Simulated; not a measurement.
Reactions of ClH6NOSi2, SMILES `O[SiH2]N[SiH2]Cl`.

Program: an electronic-structure code. Geometries: PBE0-D4/def2-TZVP. ΔE: electronic, gas phase. CCSD(T)/CBS is the MP2 limit (def2-TZVPP, def2-QZVPP) plus CCSD(T) − MP2 in def2-TZVPP, frozen cores. This one scheme is used for every species. DFT in def2-TZVPP. Elements past krypton have def2 core potentials. For Ge, Sn outer-core shells are correlated without core-valence functions, which leaves a few kJ/mol of doubt a bond. Scalar relativity is left out up to krypton. Each species was taken in one conformer, which may not be the lowest.

```json
{"reaction": "`O[SiH2]N[SiH2]Cl` + `C[NH][SnH3]` → `[SiH3]N[SiH2]Cl` + `C[NH][SnH2][OH]`", "CCSD/CBS(def2) (kcal/mol)": "18.4", "ωB97X-V (kcal/mol)": "18.5", "B2PLYP (kcal/mol)": "18.6", "PBE-D4 (kcal/mol)": "17.5", "CCSD(T)/CBS(def2) (kcal/mol)": "17.9"}
{"reaction": "`O[SiH2]N[SiH2]Cl` + `[NH2][GeH2][F]` → `O[SiH2]N[SiH3]` + `[NH2][GeH]([F])[Cl]`", "CCSD/CBS(def2) (kcal/mol)": "8.2", "ωB97X-V (kcal/mol)": "7.4", "B2PLYP (kcal/mol)": "7.5", "PBE-D4 (kcal/mol)": "7.7", "CCSD(T)/CBS(def2) (kcal/mol)": "8.2"}
{"reaction": "`O[SiH2]N[SiH2]Cl` + `[AlH3]` → `O[SiH2]N[SiH2][AlH2]` + HCl", "CCSD/CBS(def2) (kcal/mol)": "28.2", "ωB97X-V (kcal/mol)": "28.1", "B2PLYP (kcal/mol)": "28.7", "PBE-D4 (kcal/mol)": "23.9", "CCSD(T)/CBS(def2) (kcal/mol)": "27.9"}
{"reaction": "`O[SiH2]N[SiH2]Cl` + NH₃ → `N[SiH2]N[SiH2]O` + HCl", "CCSD/CBS(def2) (kcal/mol)": "11.6", "ωB97X-V (kcal/mol)": "11.8", "B2PLYP (kcal/mol)": "11.7", "PBE-D4 (kcal/mol)": "12.6", "CCSD(T)/CBS(def2) (kcal/mol)": "11.8"}
{"reaction": "`O[SiH2]N[SiH2]Cl` + `C[SiH2][GeH3]` → `O[SiH2][SiH2][GeH3]` + `CN[SiH2]Cl`", "CCSD/CBS(def2) (kcal/mol)": "37.2", "ωB97X-V (kcal/mol)": "35.1", "B2PLYP (kcal/mol)": "36.8", "PBE-D4 (kcal/mol)": "31.5", "CCSD(T)/CBS(def2) (kcal/mol)": "37.0"}
{"reaction": "`O[SiH2]N[SiH2]Cl` + SiH₄ → `[SiH3][SiH2]N[SiH2]Cl` + H₂O", "CCSD/CBS(def2) (kcal/mol)": "27.1", "ωB97X-V (kcal/mol)": "26.7", "B2PLYP (kcal/mol)": "29.3", "PBE-D4 (kcal/mol)": "21.6", "CCSD(T)/CBS(def2) (kcal/mol)": "26.3"}
{"reaction": "`O[SiH2]N[SiH2]Cl` + `O[C](F)(F)[AlH2]` → `O[SiH2]N[SiH2][AlH2]` + `OC(F)(F)Cl`", "CCSD/CBS(def2) (kcal/mol)": "40.7", "ωB97X-V (kcal/mol)": "38.5", "B2PLYP (kcal/mol)": "40.6", "PBE-D4 (kcal/mol)": "35.1", "CCSD(T)/CBS(def2) (kcal/mol)": "40.0"}
{"reaction": "`O[SiH2]N[SiH2]Cl` + CH₄ → `C[SiH2]N[SiH2]Cl` + H₂O", "CCSD/CBS(def2) (kcal/mol)": "25.9", "ωB97X-V (kcal/mol)": "26.1", "B2PLYP (kcal/mol)": "27.7", "PBE-D4 (kcal/mol)": "24.0", "CCSD(T)/CBS(def2) (kcal/mol)": "25.6"}
{"reaction": "`O[SiH2]N[SiH2]Cl` + `C[SiH](C)[GeH3]` → `C[SiH2]N[SiH2]O` + `C[SiH](Cl)[GeH3]`", "CCSD/CBS(def2) (kcal/mol)": "1.7", "ωB97X-V (kcal/mol)": "1.6", "B2PLYP (kcal/mol)": "1.7", "PBE-D4 (kcal/mol)": "1.7", "CCSD(T)/CBS(def2) (kcal/mol)": "1.8"}
{"reaction": "`O[SiH2]N[SiH2]Cl` + `O[CH2][ZnH]` → `OC[SiH2]Cl` + `O[SiH2][NH][ZnH]`", "CCSD/CBS(def2) (kcal/mol)": "-1.4", "ωB97X-V (kcal/mol)": "-1.5", "B2PLYP (kcal/mol)": "-0.4", "PBE-D4 (kcal/mol)": "-0.3", "CCSD(T)/CBS(def2) (kcal/mol)": "-1.5"}
```

Largest T1 diagnostic: 0.014, for `O[CH2][ZnH]`.

Wall-clock times of runs on species here (2 to 14 atoms): PBE-D4/def2-TZVPP single point (28 runs), 0.25 to 5.5 s each on 2 to 4 threads, plus one NVIDIA H100 GPU for 2 of the runs; PBE0-D4/def2-TZVPP single point (28 runs), 0.2 to 8 s each on 2 to 4 threads, plus one NVIDIA H100 GPU for 2 of the runs; wB97X-V/def2-TZVPP single point (28 runs), 0.5 to 14 s each on 2 to 4 threads, plus one NVIDIA H100 GPU for 2 of the runs; MP2/def2-QZVPP single point (19 runs), 6.5 to 43 s each on 2 to 4 threads, plus one NVIDIA H100 GPU for 2 of the runs; CCSD(T)/def2-TZVPP single point (26 runs), 0.25 s to 8.8 min each on 2 to 4 threads, plus one NVIDIA H100 GPU for 3 of the runs; PBE0-D4/def2-TZVP vibrational analysis (19 runs), 0.8 s to 6.3 min each on 2 to 4 threads. They ran on various AMD EPYC, Arm Neoverse and Intel Xeon processors (where recorded). Some hosts and some GPUs were shared, and the program was a development build.
